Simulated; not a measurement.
Reaction (cleavage of the Sb–Si bond): `CC[SiH2][SbH2]` + `CCN` → `CC[NH][SbH2]` + `CC[SiH3]`

Calculated with an electronic-structure code (gas phase, PBE0-D4/def2-TZVP geometries, no zero-point term in ΔE). CBS: MP2 limit from def2 TZ/QZ plus the TZ coupled-cluster correction, frozen cores. Functionals use def2-TZVPP. B3LYP here is the variant with VWN-RPA as its local correlation; programs differ in this. def2 core potentials past Kr. For Sb outer-core shells are correlated without core-valence functions, which leaves a few kJ/mol of doubt a bond. One conformer a species, not always the lowest.

```
             level  ΔE (kJ/mol)  difference from CCSD(T)/CBS
          B3LYP-D4         51.3                         -1.7
           ωB97X-V         50.2                         -2.8
           ωB97M-V         52.4                         -0.6
               PBE         59.6                          6.6
              PBE0         62.8                          9.8
CCSD(T)/def2-TZVPP         50.0                         -3.0
     HF/def2-QZVPP         45.2                         -7.8
    MP2/def2-QZVPP         51.3                         -1.7
SCS-MP2/def2-QZVPP         45.3                         -7.7
      HF/CBS(def2)         44.9                         -8.1
       CCSD(T)/CBS         53.0                            0
```

Largest T1 diagnostic among the species: 0.012.

From PBE to PBE0 (25 % exact exchange), in def2-TZVPP and without D4, ΔE moves by +3.2 kJ/mol.

CCSD(T)/CBS has its own doubt, a few kJ/mol and more with outer-core shells, so smaller differences from it don't rank the levels.

Wall times of runs on species here (10 to 13 atoms): PBE0-D4/def2-TZVPP single point (4 runs), 1.2 to 3.4 s each; wB97X-V/def2-TZVPP single point (4 runs), 3.1 to 9 s each; MP2/def2-QZVPP single point (4 runs), 8.5 to 28 s each; CCSD(T)/def2-TZVPP single point (4 runs), 19 s to 4.7 min each. They ran on 2 to 4 threads of Arm Neoverse V1 or Intel Xeon Platinum 8581C (where recorded). Some hosts were shared with other jobs. The program was a development build.
